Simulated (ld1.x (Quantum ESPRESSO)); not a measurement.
Cutoff test, K, PAW

```
Element                 : potassium (K)
Generator               : ld1.x (Quantum ESPRESSO) 7.5
Type                    : PAW
Functional              : PBE
Relativity              : scalar-relativistic
Frozen core             : [Ne]
Valence charge          : 9
Reference configuration : 3s2 3p6 3d1 4s0 4p0
Partial waves           : 3s (bound): rcut 2.35, rcutus 2.55 bohr; 4s (bound, empty): rcut 2.35, rcutus 2.55 bohr; 3p (bound): rcut 2.65, rcutus 2.95 bohr; 4p (bound, empty): rcut 2.65, rcutus 2.95 bohr; 3d (bound): rcut 3.50, rcutus 4.30 bohr; 3d channel at 0.45 Ry: rcut 3.50, rcutus 4.30 bohr
Local potential         : all-electron potential smoothed inside 2.50 bohr (lloc = -2)
Core correction         : Bessel-smoothed model core, default radius (core density twice the valence density)
Augmentation charge     : PSQ, inside the norm-conserving radii
```

The pseudo-atom Hamiltonian at the reference potential is diagonalised in spherical Bessel functions j_l(qr) that vanish at 20 bohr, with q² up to the cutoff. All-electron valence levels (Ry): 3s -2.7065, 4s -0.2276, 3p -1.4921, 4p -0.1095, 3d -0.0461.

**Question.** How do the lowest levels (Ry) of each channel move with the cutoff, and are there ghosts?

**Answer.**

```tsv
cutoff (Ry)	s #1	s #2	p #1	p #2	d #1	d #2	f #1	f #2	Σ f·Δε (mRy)
8	-2.7057	-0.2071	-1.4909	-0.0963	-0.0446	0.0241	0.0356	0.1560	8.7
10	-2.7063	-0.2163	-1.4918	-0.0990	-0.0446	0.0241	0.0356	0.1560	1.7
12	-2.7063	-0.2238	-1.4919	-0.1040	-0.0446	0.0241	0.0356	0.1560	1.4
15	-2.7064	-0.2269	-1.4920	-0.1089	-0.0446	0.0241	0.0356	0.1560	0.4
18	-2.7065	-0.2274	-1.4920	-0.1090	-0.0446	0.0241	0.0356	0.1560	0.2
21	-2.7065	-0.2274	-1.4920	-0.1091	-0.0446	0.0241	0.0356	0.1560	0.2
400	-2.7065	-0.2276	-1.4921	-0.1093	-0.0446	0.0241	0.0356	0.1560	0.0
```

Result: no extra level below or beside the all-electron valence levels (s, p, d, f tested); 10 mRy is reached at 8 Ry and 1 mRy at 15 Ry.

The cutoffs count occupied waves only; the empty 4s level needs 12 Ry at the loose tolerance. Test run stopped at test 4 of 7 (negative rho).

Cost: the calculation behind this took 1.6 s on one thread (processor not recorded).
